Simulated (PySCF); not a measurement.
Structure problem from calculated spectra and properties.

Elements present: C, H and O. Monoisotopic mass: 112.0888 u.

- Triplet: lowest triplet excitation (Tamm–Dancoff): 4.23 eV [TDA PBE0/def2-SVPD]
- Rotational structure: rotational constants A, B, C: 4.334, 1.415, 1.135 GHz [PBE0-D3(BJ)/def2-SVP]
- UV, first state: lowest singlet excitation: 6.29 eV (197 nm, f = 0.053) [TDDFT PBE0/def2-SVPD]
- NMR, other nuclei: isotropic shieldings of nuclei other than C and H, by class: 292 (1 O) ppm [GIAO PBE0/pcSseg-1]
- UV, strongest line: among the 10 lowest singlet transitions: S4 at 7.09 eV (175 nm, f = 0.173) [TDDFT PBE0/def2-SVPD]
- Polarisability: 86.8 au [PBE0/def2-SVPD]
- Valence photoelectron: vertical ionisation energy: 8.74 eV [ΔSCF PBE0/def2-SVPD]
- 13C NMR: chemical shifts (computed TMS as zero) by class: 141.2 (1 C), 135.6 (1 C), 77.7 (1 C), 56.4 (1 C), 28.4 (1 C), 28.0 (1 C), 22.7 (1 C) ppm [GIAO PBE0/pcSseg-1]
- 1H NMR: chemical shifts (computed TMS as zero) by class: 5.89 (1 H), 5.81 (1 H), 3.58 (1 H), 3.31 (3 H), 2.07 (1 H), 2.05 (1 H), 1.87 (1 H), 1.62 (1 H), 1.40 (1 H), 1.02 (1 H) ppm [GIAO PBE0/pcSseg-1]

Electronic properties: PySCF, gas phase, density fitting. Levels stand in brackets. Isolated species at its PBE0-D3(BJ)/def2-SVP geometry (one conformer only). Each NMR value is the plain mean over a class of atoms that symmetry, rotation or inversion makes alike.

Q: Which formula fits the mass and the elements?

A: C7H12O (calculated 112.0888). No other formula that holds each of these elements comes within 0.0003 u with a fitting electron parity and a possible valence count.

Q: Give a SMILES that accounts for the data.

A: Numbering: `[CH3:1][O:2][C@H:3]1[CH:4]=[CH:5][CH2:6][CH2:7][CH2:8]1`. Its formula, C7H12O, gives 2 degrees of unsaturation: 1 ring and 1 π bond in the structure found. 7 carbons fall into 7 classes; from least to most shielded: alkene CH carbon [C4] (141.2 ppm), alkene CH carbon [C5] (135.6 ppm), ring sp3 carbon bound to oxygen [C3] (77.7 ppm), methoxy carbon [C1] (56.4 ppm), ring CH2 carbon [C8] (28.4 ppm), allylic carbon [C6] (28.0 ppm), ring CH2 carbon [C7] (22.7 ppm). Hydrogen classes from least to most shielded: 1 H on an alkene CH carbon, C4 (5.89 ppm), 1 H on an alkene CH carbon, C5 (5.81 ppm), 1 H on an sp3 carbon bound to oxygen, C3 (3.58 ppm), 3 H on a methoxy carbon, C1 (3.31 ppm, a mean of values up to 0.8 ppm apart in this geometry), 1 H on an allylic carbon, C6 (2.07 ppm), 1 H on a ring CH2 carbon, C8 (2.05 ppm), 1 H on an allylic carbon, C6 (1.87 ppm), 1 H on a ring CH2 carbon, C7 (1.62 ppm), 1 H on a ring CH2 carbon, C7 (1.40 ppm), 1 H on a ring CH2 carbon, C8 (1.02 ppm). The other shieldings belong to: 292 ppm, ether oxygen [O2]. The first electron is taken from the HOMO, whose largest Löwdin shares are 0.23 on each of 2 atoms of one kind (alkene CH carbon), 0.16 on the ether oxygen and 0.08 on the sp3 carbon bound to oxygen. The optimised geometry has point group C1 and is an asymmetric top. Structure: `CO[C@H]1C=CCCC1`. Computed isomers that give other values at the same levels: `C1CC(C2COC2)C1` (lowest singlet excitation: 6.81 eV (182 nm, f = 0.013)); `O=CC1CCCCC1` (13C chemical shifts (computed TMS as zero) by class: 209.0 (1 C), 50.2 (1 C), 28.2 (1 C), 26.5 (2 C), 25.0 (2 C) ppm); `CC[C@@H]1CCC(=O)C1` (rotational constant A: 4.148 GHz; this holds for the one conformer computed). The assignments are read from this structure; whether some other isomer fits the data as well wasn't checked. The mirror image fits equally.

Wall-clock times with 20 atoms in the input: PBE0/pcSseg-1 NMR shielding (2 runs), 25 to 37 s each; PBE0-D3(BJ)/def2-SVP geometry optimisation (2 runs), 60 s to 2.8 min each; TDDFT PBE0/def2-SVPD (2 runs), 75 s to 4.6 min each. They ran on one thread of Arm Neoverse N1 or Arm Neoverse V1 (where recorded). This isn't a like-for-like benchmark. Some hosts were shared, so the times are rough.
